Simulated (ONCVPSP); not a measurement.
**Scattering properties, ONCV potential for Cr (Z = 24)**

```json
{
  "Element": "chromium (Cr)",
  "Generator": "ONCVPSP 4.0.1",
  "Type": "optimised norm-conserving Vanderbilt (ONCV)",
  "Functional": "PBE",
  "Relativity": "scalar-relativistic",
  "Frozen core": "[Ar]",
  "Valence charge": "6",
  "Reference configuration": "3d5 4s1",
  "Partial waves": "4s: rc 2.85 bohr, ncon 5, nbas 8, qcut 2.3 1/bohr, 2 projectors, debl 3.1 Ha; p scattering state at 0.02 Ha: rc 3.00 bohr, ncon 4, nbas 8, qcut 2.8 1/bohr, 1 projector; 3d: rc 1.50 bohr, ncon 4, nbas 8, qcut 12.1 1/bohr, local",
  "Local potential": "the d channel",
  "Core correction": "Teter function, fcfact 6, rcfact 1.6"
}
```

In the p channel the program set the typed energies aside and used 0.050 Ha.

The phase is arctan(r·R′/R) of the radial function R(r), unwrapped; energies in Ha, scanned from -2 to 5 Ha. A pole is an energy at which the radial function vanishes at the test radius. The pseudo phase is shifted by a multiple of π to meet the all-electron one at the reference energy, and phase errors are pseudo minus all-electron; the curves can meet again beyond the range given. Levels narrower than the energy grid can be missing from the lists of poles. n/a: not evaluated, since a narrow level or a reset projector energy made the automatic matching unsafe.

```tsv
channel	radius (bohr)	reference energy (Ha)	poles, all-electron	poles, pseudo	unbroken range about the reference energy with phases within 0.05 rad	phase error 1 Ha above the reference energy (rad)
s	2.89	-0.15	0.63, 3.96	0.63, 3.84	below 1.7	-0.004
p	3.04	0.05	0.87, 3.81	0.81, 2.96	n/a	n/a
d	1.52	-0.11	0.73	0.79	below 1.5	+0.021
```

Note: ghosts flagged at negative energy: s at -86.0 eV, p at -82.0 eV; GHOST(+) flagged for s at 123.8 eV. A true bound ghost makes a file unfit for plane-wave use.

Phases in the p channel:

```json
{"E (Ha)": "-1.98", "all-electron": "1.358", "pseudo": "-1.779"}
{"E (Ha)": "-1.62", "all-electron": "-1.774", "pseudo": "-1.809"}
{"E (Ha)": "-1.26", "all-electron": "-1.847", "pseudo": "-1.854"}
{"E (Ha)": "-0.90", "all-electron": "-1.928", "pseudo": "-1.934"}
{"E (Ha)": "-0.54", "all-electron": "-2.110", "pseudo": "-2.117"}
{"E (Ha)": "-0.18", "all-electron": "-2.828", "pseudo": "-2.835"}
{"E (Ha)": "0.18", "all-electron": "-4.216", "pseudo": "-4.217"}
{"E (Ha)": "0.54", "all-electron": "-4.577", "pseudo": "-4.586"}
{"E (Ha)": "0.90", "all-electron": "-4.721", "pseudo": "-4.747"}
{"E (Ha)": "1.26", "all-electron": "-4.838", "pseudo": "-4.925"}
{"E (Ha)": "1.62", "all-electron": "-5.032", "pseudo": "-5.840"}
{"E (Ha)": "1.98", "all-electron": "-6.014", "pseudo": "-7.529"}
{"E (Ha)": "2.34", "all-electron": "-7.442", "pseudo": "-7.732"}
{"E (Ha)": "2.70", "all-electron": "-7.674", "pseudo": "-7.813"}
{"E (Ha)": "3.06", "all-electron": "-7.761", "pseudo": "-7.868"}
{"E (Ha)": "3.42", "all-electron": "-7.812", "pseudo": "-7.923"}
{"E (Ha)": "3.78", "all-electron": "-7.851", "pseudo": "-8.001"}
{"E (Ha)": "4.14", "all-electron": "-7.888", "pseudo": "-8.192"}
{"E (Ha)": "4.50", "all-electron": "-7.930", "pseudo": "-9.558"}
{"E (Ha)": "4.86", "all-electron": "-7.992", "pseudo": "-10.678"}
```

Run time: the ONCVPSP run behind this took 2.8 s of wall time on one thread (processor not recorded).
